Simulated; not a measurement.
Program: an electronic-structure code.

Input file:

```yaml
crystal:
  periodic: [false, false, false]
  atoms:
    - { symbol: O, position_ang: [-0.204832, 1.856628, 1.404741] }
    - { symbol: C, position_ang: [0.506697, 0.884398, 1.254039] }
    - { symbol: C, position_ang: [-0.00412, -0.484406, 0.954985] }
    - { symbol: Al, position_ang: [-0.48515, -0.465212, -0.942437] }
    - { symbol: O, position_ang: [0.697999, 0.035568, -2.048507] }
    - { symbol: Cl, position_ang: [-2.39381, -1.050364, -1.595792] }
    - { symbol: H, position_ang: [1.613859, 0.983875, 1.291002] }
    - { symbol: H, position_ang: [-0.92661, -0.677138, 1.513292] }
    - { symbol: H, position_ang: [0.741737, -1.258182, 1.163954] }
    - { symbol: H, position_ang: [0.53723, 0.123633, -2.992278] }
magnetization:
  spin_polarized: true
  initial_magnetization: 1
basis:
  gaussian: { orbitals: "6-31G*" }
hamiltonian:
  xc: r2scanh
neb:
  order_check: false
  images: 7
  f_tol: 0.05
  max_iterations: 8
  optimiser: fire
  climbing: immediate
  final_atoms:
    - { symbol: O, position_ang: [-0.87166013, 0.49036392, 2.04893833] }
    - { symbol: C, position_ang: [0.37503911, 0.40940231, 1.56461472] }
    - { symbol: C, position_ang: [0.77080606, 0.10059493, 0.30877997] }
    - { symbol: Al, position_ang: [-0.34135268, -0.32015725, -1.1770065] }
    - { symbol: O, position_ang: [0.12226098, -0.70994121, -2.76305612] }
    - { symbol: Cl, position_ang: [-2.43347673, -0.30777263, -0.83412369] }
    - { symbol: H, position_ang: [1.08183152, 0.63853522, 2.36126198] }
    - { symbol: H, position_ang: [-1.51579716, 0.28690894, 1.34624086] }
    - { symbol: H, position_ang: [1.85366778, 0.10782775, 0.18668521] }
    - { symbol: H, position_ang: [1.04168126, -0.74696199, -3.03933576] }
  initial_path:
    images:
      - { positions_ang: [[-0.204832, 1.856628, 1.404741], [0.506697, 0.884398, 1.254039], [-0.00412, -0.484406, 0.954985], [-0.48515, -0.465212, -0.942437], [0.697999, 0.035568, -2.048507], [-2.39381, -1.050364, -1.595792], [1.613859, 0.983875, 1.291002], [-0.92661, -0.677138, 1.513292], [0.741737, -1.258182, 1.163954], [0.53723, 0.123633, -2.992278]] }
      - { positions_ang: [[-0.35319988, 1.67419631, 1.50003023], [0.43622994, 0.84601106, 1.29250117], [0.06993683, -0.51659862, 0.90419303], [-0.4677864, -0.49020488, -0.97290329], [0.66046028, -0.2126658, -2.17337268], [-2.4519984, -0.80301692, -1.52383227], [1.49791829, 1.07119112, 1.35896932], [-0.84464179, -0.53096398, 1.50801242], [0.90551615, -1.16389971, 1.04837989], [0.63056498, 0.07475141, -2.93897882]] }
      - { positions_ang: [[-0.50156776, 1.49176463, 1.59531947], [0.36576288, 0.80762411, 1.33096334], [0.14399366, -0.54879124, 0.85340107], [-0.45042281, -0.51519775, -1.00336959], [0.62292157, -0.4608996, -2.29823835], [-2.51018681, -0.55566983, -1.45187255], [1.38197758, 1.15850724, 1.42693664], [-0.76267358, -0.38478995, 1.50273283], [1.06929531, -1.06961742, 0.93280578], [0.72389995, 0.02586981, -2.88567964]] }
      - { positions_ang: [[-0.64993563, 1.30933294, 1.6906087], [0.29529582, 0.76923717, 1.36942551], [0.2180505, -0.58098385, 0.8026091], [-0.43305921, -0.54019063, -1.03383588], [0.58538285, -0.70913341, -2.42310403], [-2.56837521, -0.30832275, -1.37991282], [1.26603687, 1.24582337, 1.49490396], [-0.68070537, -0.23861593, 1.49745325], [1.23307446, -0.97533513, 0.81723167], [0.81723493, -0.02301178, -2.83238047]] }
      - { positions_ang: [[-0.79830351, 1.12690126, 1.78589794], [0.22482876, 0.73085023, 1.40788768], [0.29210733, -0.61317647, 0.75181714], [-0.41569562, -0.56518351, -1.06430218], [0.54784413, -0.95736721, -2.54796971], [-2.62656362, -0.06097566, -1.3079531], [1.15009615, 1.33313949, 1.56287128], [-0.59873715, -0.09244191, 1.49217366], [1.39685362, -0.88105284, 0.70165757], [0.91056991, -0.07189338, -2.77908129]] }
      - { positions_ang: [[-0.81664266, 0.96776693, 1.85165803], [0.26238135, 0.65048825, 1.44706944], [0.41178201, -0.43473362, 0.64105785], [-0.39710988, -0.50392694, -1.09247826], [0.44144834, -0.89551071, -2.60174131], [-2.57829189, -0.12267491, -1.18949574], [1.13302999, 1.15948842, 1.76246895], [-0.82800216, 0.0023958, 1.45569046], [1.51105716, -0.63383269, 0.57291448], [0.94334775, -0.24066053, -2.84414491]] }
      - { positions_ang: [[-0.83498182, 0.80863259, 1.91741813], [0.29993393, 0.57012627, 1.4862512], [0.53145669, -0.25629077, 0.53029856], [-0.37852415, -0.44267038, -1.12065434], [0.33505255, -0.83365421, -2.65551291], [-2.53002017, -0.18437415, -1.07103839], [1.11596384, 0.98583735, 1.96206663], [-1.05726716, 0.09723352, 1.41920726], [1.6252607, -0.38661254, 0.44417139], [0.97612559, -0.40942768, -2.90920853]] }
      - { positions_ang: [[-0.85332097, 0.64949826, 1.98317823], [0.33748652, 0.48976429, 1.52543296], [0.65113138, -0.07784792, 0.41953927], [-0.35993841, -0.38141381, -1.14883042], [0.22865677, -0.77179771, -2.70928451], [-2.48174845, -0.24607339, -0.95258104], [1.09889768, 0.81218629, 2.16166431], [-1.28653216, 0.19207123, 1.38272406], [1.73946424, -0.1393924, 0.3154283], [1.00890342, -0.57819484, -2.97427214]] }
      - { positions_ang: [[-0.87166013, 0.49036392, 2.04893833], [0.37503911, 0.40940231, 1.56461472], [0.77080606, 0.10059493, 0.30877997], [-0.34135268, -0.32015725, -1.1770065], [0.12226098, -0.70994121, -2.76305612], [-2.43347673, -0.30777263, -0.83412369], [1.08183152, 0.63853522, 2.36126198], [-1.51579716, 0.28690894, 1.34624086], [1.85366778, 0.10782775, 0.18668521], [1.04168126, -0.74696199, -3.03933576]] }
```

Run as:

```bash
$ dft run input.yaml --threads 2 --pin off --max-ram 3072MiB --backend cpu --events-out ev --progress --plain --runs-dir out
```

Q: Does this input run?

A: The input was rejected before any iteration.

```
Error: a molecule whose nuclei and cores have a total charge of 62 cannot have a net charge of 0 together with 1 unpaired electrons
```

Run time: the r2SCANh/6-31G* path search behind this (10 atoms in its input) lasted 0.03 s of wall time on 2 threads of Intel Xeon Platinum 8488C (Sapphire Rapids), with a peak memory of 0.05 GiB. The host was shared, and the program was a development build.
